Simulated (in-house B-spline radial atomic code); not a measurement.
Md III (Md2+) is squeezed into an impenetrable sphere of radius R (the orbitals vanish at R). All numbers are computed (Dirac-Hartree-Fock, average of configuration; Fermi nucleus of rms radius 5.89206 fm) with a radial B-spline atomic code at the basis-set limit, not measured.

Energies in eV above the free ion in [Rn] 5f13:

```json
{"R (bohr)": "7.51", "highest level (eV)": "-26.7", "[Rn] 5f13": "0.0001927", "[Xe] 4f14 5d10 5f13 6s2 6p5 6f1": "41.29", "[Xe] 4f14 5d9 5f13 6s2 6p6 6f1": "165.4"}
{"R (bohr)": "6.27", "highest level (eV)": "-26.7", "[Rn] 5f13": "0.004193", "[Xe] 4f14 5d10 5f13 6s2 6p5 6f1": "43.37", "[Xe] 4f14 5d9 5f13 6s2 6p6 6f1": "167.5"}
{"R (bohr)": "4.92", "highest level (eV)": "-26.5", "[Rn] 5f13": "0.1259", "[Xe] 4f14 5d10 5f13 6s2 6p5 6f1": "49.03", "[Xe] 4f14 5d9 5f13 6s2 6p6 6f1": "173"}
{"R (bohr)": "4.22", "highest level (eV)": "-26.1", "[Rn] 5f13": "0.7457", "[Xe] 4f14 5d10 5f13 6s2 6p5 6f1": "55.66", "[Xe] 4f14 5d9 5f13 6s2 6p6 6f1": "179.5"}
{"R (bohr)": "3.45", "highest level (eV)": "-24", "[Rn] 5f13": "5.345", "[Xe] 4f14 5d10 5f13 6s2 6p5 6f1": "72.56", "[Xe] 4f14 5d9 5f13 6s2 6p6 6f1": "195.8"}
{"R (bohr)": "3.3", "highest level (eV)": "-23.2", "[Rn] 5f13": "7.874", "[Xe] 4f14 5d10 5f13 6s2 6p5 6f1": "78.68", "[Xe] 4f14 5d9 5f13 6s2 6p6 6f1": "201.8"}
{"R (bohr)": "2.48", "highest level (eV)": "-10.6", "[Rn] 5f13": "69.53", "[Xe] 4f14 5d10 5f13 6s2 6p5 6f1": "174.3", "[Xe] 4f14 5d9 5f13 6s2 6p6 6f1": "297.2"}
{"R (bohr)": "2.03", "highest level (eV)": "11.1", "[Rn] 5f13": "250.1", "[Xe] 4f14 5d10 5f13 6s2 6p5 6f1": "393.9", "[Xe] 4f14 5d9 5f13 6s2 6p6 6f1": "523.4"}
{"R (bohr)": "1.65", "highest level (eV)": "81", "[Rn] 5f13": "814.2", "[Xe] 4f14 5d10 5f13 6s2 6p5 6f1": "1014", "[Xe] 4f14 5d9 5f13 6s2 6p6 6f1": "1174"}
{"R (bohr)": "1.46", "highest level (eV)": "167", "[Rn] 5f13": "1554", "[Xe] 4f14 5d10 5f13 6s2 6p5 6f1": "1792", "[Xe] 4f14 5d9 5f13 6s2 6p6 6f1": "1995"}
```

(1) Does [Xe] 4f14 5d10 5f13 6s2 6p5 6f1 fall below [Rn] 5f13 under compression?

(2) Does [Xe] 4f14 5d9 5f13 6s2 6p6 6f1 fall below [Rn] 5f13 under compression?

The highest level is first positive in the row R = 2.03 bohr, pushed up by confinement above the zero of the free ion's potential. Each configuration is held fixed and needn't be the lowest in the sphere.

Results:

(1) No, it stays above over the whole range.

(2) No, it stays above over the whole range.

Time and hardware: 31 timed runs behind this took 1.7 to 2.6 s of wall time each (median 2.3 s), on one thread (processor not recorded).
